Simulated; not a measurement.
Isolated molecules relaxed with PBE0-D4/def2-TZVP; ΔE leaves out vibrations. CCSD(T)/CBS adds triple-zeta CCSD(T) − MP2 to the extrapolated MP2 energy (def2 sets, frozen cores). DFT in def2-TZVPP. B3LYP here is the variant with VWN-RPA as its local correlation; programs differ in this. Elements past krypton have def2 core potentials. For Te outer-core shells are correlated without core-valence functions, which leaves a few kJ/mol of doubt a bond. Each species was taken in one conformer, which may not be the lowest.

Reaction (formal exchange of groups at a Te–Si bond): `C[Si](O)(F)[TeH]` + `C=NC` → `C=NC[TeH]` + `C[SiH](O)F`

Problem. Is it downhill or uphill in electronic energy at CCSD(T)/CBS, and by how much? (Best estimate.)

Solution. The program gave: Uphill: ΔE = +92.5 kJ/mol.

Problem. What do these levels give: r2SCAN-D4, B3LYP-D4, B2PLYP, PBE, PBE0, B3LYP, MP2/def2-TZVPP, SCS-MP2/def2-TZVPP, CCSD/def2-TZVPP, SCS-MP2/def2-QZVPP, MP2/CBS(def2), CCSD/CBS(def2)? (Best estimate.)

Solution. Computed: r2SCAN-D4 95.6, B3LYP-D4 92.2, B2PLYP 91.2, PBE 91.5, PBE0 97.7, B3LYP 90.9, MP2/def2-TZVPP 91.3, SCS-MP2/def2-TZVPP 89.5, CCSD/def2-TZVPP 93.4, SCS-MP2/def2-QZVPP 90.6, MP2/CBS(def2) 93.2, CCSD/CBS(def2) 95.4 kJ/mol.

Largest T1 diagnostic among the species: 0.012.

From PBE to PBE0 (25 % exact exchange), in def2-TZVPP and without D4, ΔE moves by +6.3 kJ/mol. In def2-TZVPP, CCSD(T) changes the Hartree–Fock value by −12.3 kJ/mol (the triples alone add −2.9 kJ/mol) and MP2 changes it by −11.6 kJ/mol.

Wall-clock times of runs on species here (8 to 10 atoms): PBE0-D4/def2-TZVPP single point (4 runs), 1.8 to 2.9 s each; B3LYP-D4/def2-TZVPP single point (4 runs), 2.5 to 4.2 s each; PBE0-D4/def2-TZVP relaxation (4 runs), 22 to 35 s each; CCSD(T)/def2-TZVPP single point (4 runs), 21 s to 3.1 min each. They ran on 2 to 4 threads of AMD EPYC 9R14 or Arm Neoverse V1 (where recorded). Some hosts were shared with other jobs. The program was a development build.
